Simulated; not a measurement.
Question: Method: scalar-relativistic Kohn-Sham, PBE, spin-polarised, spherical densities, finite nucleus; open shells are filled with parallel spins first (spin-orbit coupling, left out, can overturn this in heavy ions); Fermi nuclear charge, rms radius of each element as measured or else 0.836 A^(1/3) + 0.57 fm; computed with a radial shooting solver on a logarithmic mesh with Libxc functionals. Response by self-consistent Sternheimer equations with the Hartree and adiabatic LDA kernel, the relativistic mass of each level held fixed and spin-orbit coupling left out. For heavy and open-shell atoms this level of theory can miss by tens of per cent. Rank Al, Hs3+, P, Sb+, Zr2+ (NIST ground configurations) by static dipole polarisability, largest first.

Answer: Al 66.70, P 27.79, Sb+ 25.14, Hs3+ 12.93, Zr2+ 12.86 bohr^3.

Time and hardware: 5 timed runs behind this took 0.7 to 3.5 s of wall time each (median 1.6 s), on one thread (processor not recorded).
